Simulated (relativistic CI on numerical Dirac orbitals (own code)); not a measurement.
# Radial parameters of Rf4+

Method of calculation: Dirac-Coulomb-Breit CI, orbitals from a KLI potential per configuration, a model potential for QED, valence Slater integrals scaled by 0.85, P86 correlation energy added to each configuration (own radial code, finite nucleus).

Slater integrals F^k, G^k are unscaled and averaged over j, outside the closed core [Xe] 4f14 5d10 6s2; ζ comes from projecting the Hamiltonian with its Breit term on Σ l·s of the shell.

- 5f13 6p6 6d: ζ(5f) = 6690.2, F^2(5f,6d) = 38910, F^4(5f,6d) = 20026, G^1(5f,6d) = 17042, G^3(5f,6d) = 14098, G^5(5f,6d) = 11019, ζ(6d) = 4270.4 cm⁻¹; <r>(5f) = 0.9155, <r^2>(5f) = 0.9937, <r>(6d) = 1.973, <r^2>(6d) = 4.398 (bohr units).
- 5f13 6p6 7s: ζ(5f) = 6684, G^3(5f,7s) = 5527.4 cm⁻¹; <r>(5f) = 0.9131, <r^2>(5f) = 0.9875, <r>(7s) = 2.567, <r^2>(7s) = 7.298 (bohr units).
- 5f14 6p5 6d: ζ(6p) = 119970, F^2(6p,6d) = 54817, G^1(6p,6d) = 59258, G^3(6p,6d) = 37548, ζ(6d) = 4206.9 cm⁻¹; <r>(6p) = 1.398, <r^2>(6p) = 2.203, <r>(6d) = 1.999, <r^2>(6d) = 4.518 (bohr units).

In this model ζ of a weakly bound d, f or g electron outside closed shells comes out too small, for d by up to a factor of two or three and at times with the wrong sign; that of an outer p electron is too small as well.

Averages of the first 10 configurations, taken without configuration mixing, which lowers the lowest level and can move excited configurations by several eV; other configurations of the list can lie among them:

```
Configuration  Parity  States  Average energy above the lowest level (eV)
     5f14 6p6    even       1                                         0.1
  5f13 6p6 6d     odd     140                                        20.6
  5f13 6p6 7s     odd      28                                        22.4
  5f14 6p5 6d     odd      60                                        39.1
  5f13 6p6 5g     odd     252                                        50.5
  5f13 6p6 7p    even      84                                        32.1
  5f14 6p5 6f    even      84                                        60.6
  5f14 6p5 7s     odd      12                                        40.4
  5f13 6p6 8s     odd      28                                        41.7
  5f13 6p6 7d     odd     140                                        42.1
```

The calculation behind this took 1.8 s on one thread of Arm Neoverse V2. The host was shared, so the time is rough.
